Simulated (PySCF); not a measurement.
The aim was a calculation of H3B, charge +1, doublet, geometry from GFN2-xTB (a state made from the parent by changing its charge; the spin is typed, not shown lowest) with PySCF with CASSCF(7,6)/def2-SVP.

The PySCF input:
```python
from pyscf import gto, scf, mcscf
import numpy

mol = gto.Mole()
mol.atom = '''
    B     0.03930440    0.03370634   -0.03562370
    H    -1.14251738   -0.18603826   -0.07534887
    H     0.17747194   -0.64155742    0.95002181
    H     0.76852344    0.65906398   -0.69655441
'''
mol.basis = 'def2-svp'
mol.charge = 1
mol.spin = 1
mol.verbose = 4
mol.build()

mf = scf.ROHF(mol)
mf.kernel()
mc = mcscf.CASSCF(mf, 6, 8)
mc.fix_spin_(ss=0.75)
mc.kernel()
occ = numpy.linalg.eigvalsh(mc.fcisolver.make_rdm1(mc.ci, mc.ncas, mc.nelecas))[::-1]
ss = mc.fcisolver.spin_square(mc.ci, mc.ncas, mc.nelecas)[0]
print('natural occupations', occ.round(4), ' <S^2>', round(ss, 4))
```

It wrote (shortened):

```
number of NR cGTOs = 29
basis = def2-svp
ecp = {}

******** <class 'pyscf.scf.rohf.ROHF'> ********
method = ROHF
initial guess = minao
damping factor = 0
level_shift factor = 0
DIIS = <class 'pyscf.scf.diis.CDIIS'>
diis_start_cycle = 1
diis_space = 8
diis_damp = 0
SCF conv_tol = 1e-09
SCF conv_tol_grad = None
SCF max_cycles = 50
direct_scf = True
direct_scf_tol = 1e-13
num. doubly occ = 3  num. singly occ = 1
Set gradient conv threshold to 3.16228e-05
init E= -26.0897889930081
  HOMO = -0.313800598024685  LUMO = -0.0220651584561828  gap/eV = 7.93853
cycle= 1 E= -25.8790007767192  delta_E= 0.211  |g|= 0.315  |ddm|= 1.05
  HOMO = -0.700597109174766  LUMO = -0.294552361482419  gap/eV = 11.04904
cycle= 2 E= -25.9368350296223  delta_E= -0.0578  |g|= 0.0504  |ddm|= 0.344
  HOMO = -0.623268607412217  LUMO = -0.227279431926603  gap/eV = 10.77541
cycle= 3 E= -25.9379839945965  delta_E= -0.00115  |g|= 0.0108  |ddm|= 0.0612
  HOMO = -0.624001622042145  LUMO = -0.229264746567606  gap/eV = 10.74134
cycle= 4 E= -25.9380510473104  delta_E= -6.71e-05  |g|= 0.00126  |ddm|= 0.0141
  HOMO = -0.624463174865264  LUMO = -0.229543113002796  gap/eV = 10.74632
cycle= 5 E= -25.9380519929754  delta_E= -9.46e-07  |g|= 0.000121  |ddm|= 0.00194
  HOMO = -0.624465801396968  LUMO = -0.229550391258472  gap/eV = 10.74620
cycle= 6 E= -25.9380520021436  delta_E= -9.17e-09  |g|= 1.09e-05  |ddm|= 0.000213
  HOMO = -0.624462764452763  LUMO = -0.229551044758736  gap/eV = 10.74610
cycle= 7 E= -25.9380520022407  delta_E= -9.72e-11  |g|= 1.63e-06  |ddm|= 2.2e-05
  HOMO = -0.624462997892807  LUMO = -0.229551063218761  gap/eV = 10.74610
Extra cycle  E= -25.9380520022428  delta_E= -2.1e-12  |g|= 4.98e-07  |ddm|= 2.78e-06
converged SCF energy = -25.9380520022428
Traceback (most recent call last):
  File "input.py", line 21, in <module>
  File "site-packages/pyscf/mcscf/mc1step.py", line 870, in kernel
  File "site-packages/pyscf/mcscf/casci.py", line 875, in check_sanity
  File "site-packages/pyscf/mcscf/casci.py", line 825, in ncore
AssertionError
```

Task: Find the mistake and give the fix.

Result: The active electrons leave an odd number for the core. The run stops with an error: `AssertionError`. Mend: 7 active electrons.
```diff
 mf.kernel()
-mc = mcscf.CASSCF(mf, 6, 8)
+mc = mcscf.CASSCF(mf, 6, 7)
 mc.fix_spin_(ss=0.75)
```
The mended run converges to -25.95762 Eh.
